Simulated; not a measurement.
Neutral californium, 98 electrons, occupied as [Rn] 5f10 7s2.

All-electron calculation, Dirac Kohn-Sham, Slater X-alpha with alpha = 0.801, spin-unpolarised, spherical densities, point nucleus; open shells fill j = l - 1/2 first. Program: a radial shooting solver on a logarithmic mesh with Libxc functionals.

Energy parts (hartree):
total: -33185.9830
kinetic: 42389.7809
electron-nucleus: -87244.6335
Hartree: 12287.0743
exchange: -618.2048

Orbitals (lengths in bohr, moments of r in powers of bohr):
| orbital | occ. | eigenvalue (hartree) | <1/r> | <r^4> | small-component weight |
|---|---|---|---|---|---|
| 1s1/2 | 2 | -4983.044 | 139.0 | 1.379e-07 | 1.49e-01 |
| 2s1/2 | 2 | -954.9011 | 35.65 | 0.00001806 | 3.55e-02 |
| 2p1/2 | 2 | -922.8198 | 35.50 | 0.00001012 | 3.56e-02 |
| 2p3/2 | 4 | -728.4283 | 24.55 | 0.00002148 | 2.93e-02 |
| 3s1/2 | 2 | -246.1347 | 12.85 | 0.0006411 | 1.23e-02 |
| 3p1/2 | 2 | -231.5227 | 12.73 | 0.0005370 | 1.23e-02 |
| 3p3/2 | 4 | -185.9313 | 9.823 | 0.0009268 | 1.04e-02 |
| 3d3/2 | 4 | -163.3940 | 9.731 | 0.0005755 | 1.03e-02 |
| 3d5/2 | 6 | -154.4954 | 9.187 | 0.0006697 | 9.82e-03 |
| 4s1/2 | 2 | -65.06254 | 5.515 | 0.01258 | 4.58e-03 |
| 4p1/2 | 2 | -58.34769 | 5.397 | 0.01259 | 4.48e-03 |
| 4p3/2 | 4 | -46.05235 | 4.397 | 0.02047 | 3.75e-03 |
| 4d3/2 | 4 | -35.55505 | 4.227 | 0.02060 | 3.54e-03 |
| 4d5/2 | 6 | -33.34609 | 4.035 | 0.02344 | 3.37e-03 |
| 4f5/2 | 6 | -19.48660 | 3.794 | 0.02228 | 3.03e-03 |
| 4f7/2 | 8 | -18.87848 | 3.722 | 0.02369 | 2.96e-03 |
| 5s1/2 | 2 | -14.84444 | 2.497 | 0.2083 | 1.58e-03 |
| 5p1/2 | 2 | -12.10563 | 2.382 | 0.2426 | 1.47e-03 |
| 5p3/2 | 4 | -8.95899 | 1.999 | 0.4007 | 1.20e-03 |
| 5d3/2 | 4 | -4.97862 | 1.781 | 0.6284 | 9.85e-04 |
| 5d5/2 | 6 | -4.51056 | 1.704 | 0.7291 | 9.25e-04 |
| 5f5/2 | 6 | -0.21613 | 1.170 | 6.864 | 4.72e-04 |
| 5f7/2 | 4 | -0.15441 | 1.129 | 8.988 | 4.45e-04 |
| 6s1/2 | 2 | -2.09240 | 1.038 | 5.140 | 3.79e-04 |
| 6p1/2 | 2 | -1.28522 | 0.9174 | 8.506 | 3.01e-04 |
| 6p3/2 | 4 | -0.79946 | 0.7467 | 17.90 | 2.09e-04 |
| 7s1/2 | 2 | -0.14565 | 0.3256 | 460.2 | 3.78e-05 |

The highest occupied level is 7s1/2 at -3.963 eV. The density falls to 0.001 e/bohr^3 at r = 5.02 bohr. For comparison, the ionisation energy in NIST's Atomic Spectra Database is 6.282 eV (measured). In exact Kohn-Sham theory the highest level is minus the ionisation energy, but local and semilocal functionals leave it too shallow, through self-interaction and a potential that decays too fast; potentials with the right tail come closer.

Beside tabulated values, note that spin-unpolarised runs miss the spin-polarisation part of the exchange energy of open shells.

The run behind this took 0.21 s of wall time on one thread (processor not recorded).
